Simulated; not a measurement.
Neutral dubnium, configuration [Rn] 5f13 6d1 7s2 7p3 (not the ground configuration).

All-electron calculation, Dirac Kohn-Sham, BLYP, spin-unpolarised, spherical densities, point nucleus; open shells fill j = l - 1/2 first. Program: a radial shooting solver on a logarithmic mesh with Libxc functionals.

Energy parts (hartree):
total: -39793.5160
kinetic: 53913.6070
electron-nucleus: -107514.5510
Hartree: 14426.7714
exchange-correlation: -619.3434

Orbitals (lengths in bohr, moments of r in powers of bohr; <r^-3> diverges for s and p1/2; r(90%) holds 90 % of the orbital's charge):
\begin{tabular}{lrrrrrr}
orbital & occ. & eigenvalue (hartree) & <r^2> & <r> & r(90%) & <r^-3> \\ \hline
1s1/2 & 2 & -5947.557 & 0.0001742 & 0.01100 & 0.0208 & - \\
2s1/2 & 2 & -1172.269 & 0.002509 & 0.04529 & 0.0727 & - \\
2p1/2 & 2 & -1133.778 & 0.001671 & 0.03589 & 0.0621 & - \\
2p3/2 & 4 & -854.6662 & 0.002825 & 0.04810 & 0.0784 & 57770 \\
3s1/2 & 2 & -308.2789 & 0.01643 & 0.1191 & 0.177 & - \\
3p1/2 & 2 & -291.0524 & 0.01456 & 0.1111 & 0.169 & - \\
3p3/2 & 4 & -224.5403 & 0.02056 & 0.1328 & 0.199 & 15210 \\
3d3/2 & 4 & -199.2753 & 0.01516 & 0.1136 & 0.177 & 2743 \\
3d5/2 & 6 & -187.0801 & 0.01671 & 0.1197 & 0.185 & 1928 \\
4s1/2 & 2 & -84.90761 & 0.07442 & 0.2564 & 0.368 & - \\
4p1/2 & 2 & -76.91270 & 0.07311 & 0.2530 & 0.367 & - \\
4p3/2 & 4 & -58.46326 & 0.09805 & 0.2937 & 0.424 & 4314 \\
4d3/2 & 4 & -46.42772 & 0.09434 & 0.2862 & 0.423 & 751.1 \\
4d5/2 & 6 & -43.27156 & 0.1017 & 0.2974 & 0.438 & 510.8 \\
4f5/2 & 6 & -27.42058 & 0.08961 & 0.2781 & 0.425 & 135.6 \\
4f7/2 & 8 & -26.51916 & 0.09291 & 0.2835 & 0.433 & 124.3 \\
5s1/2 & 2 & -20.76812 & 0.2965 & 0.5147 & 0.725 & - \\
5p1/2 & 2 & -17.38846 & 0.3132 & 0.5278 & 0.749 & - \\
5p3/2 & 4 & -12.38742 & 0.4195 & 0.6112 & 0.867 & 1161 \\
5d3/2 & 4 & -7.58415 & 0.4918 & 0.6583 & 0.953 & 177.4 \\
5d5/2 & 6 & -6.85590 & 0.5328 & 0.6853 & 0.992 & 118.0 \\
5f5/2 & 6 & -1.40914 & 0.8918 & 0.8683 & 1.34 & 19.99 \\
5f7/2 & 7 & -1.28186 & 0.9415 & 0.8914 & 1.38 & 17.87 \\
6s1/2 & 2 & -3.52871 & 1.343 & 1.097 & 1.55 & - \\
6p1/2 & 2 & -2.44139 & 1.605 & 1.197 & 1.71 & - \\
6p3/2 & 4 & -1.54921 & 2.325 & 1.439 & 2.07 & 193.8 \\
6d3/2 & 1 & -0.38714 & 4.600 & 1.994 & 3.01 & 16.44 \\
6d5/2 & 0 & -0.32233 & 5.244 & 2.126 & 3.22 & 10.25 \\
7s1/2 & 2 & -0.39002 & 8.514 & 2.752 & 3.98 & - \\
7p1/2 & 2 & -0.17869 & 13.39 & 3.426 & 5.08 & - \\
7p3/2 & 1 & -0.09592 & 22.09 & 4.385 & 6.57 & 16.64 \\
\end{tabular}

The highest occupied level is 7p3/2 at -2.610 eV. The configuration is held as typed, so some empty levels lie below it. Summed over all electrons, <r^2> = 109.0 bohr^2, which gives a Langevin (diamagnetic) susceptibility term of -86.3 x 10^-6 cm^3/mol. The density falls to 0.001 e/bohr^3 at r = 5.35 bohr.

Cost: the calculation behind this took 0.32 s (wall time) on one thread (processor not recorded).
